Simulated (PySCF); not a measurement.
## Radial density of Db⁹⁰⁺ (dubnium, charge +90)

UHF, [Ne] 3s2 3p3, high-spin 4S determinant. All numbers are calculated (PySCF 2.14, scalar relativity by spin-free X2C-1e, in an uncontracted even-tempered set (16 s from 37 bohr⁻², ratio 2.5; 13 p from 48 bohr⁻², ratio 2.5; 4 d from 180 bohr⁻², ratio 2.7; 4 f from 270 bohr⁻², ratio 2.7)).

```
r (bohr)  4πr²ρ (e/bohr)  4πr²(ρα − ρβ)
  0.0140           127.0         7.8881
  0.0235           164.4        13.1178
  0.0396           176.4         5.1767
  0.0666           73.66         5.5180
   0.112           57.39        31.2341
   0.188           9.885         6.5341
   0.317         0.07609         0.0531
```

Densities and radii are taken from the X2C orbitals without a picture-change correction, which distorts them close to the nucleus.

Spin-orbit coupling, which splits the p, d and f shells strongly at this Z, is absent. Spin-orbit coupling is strong in this species (close to jj coupling), so the high-spin LS determinant is a model state, not a physical level.
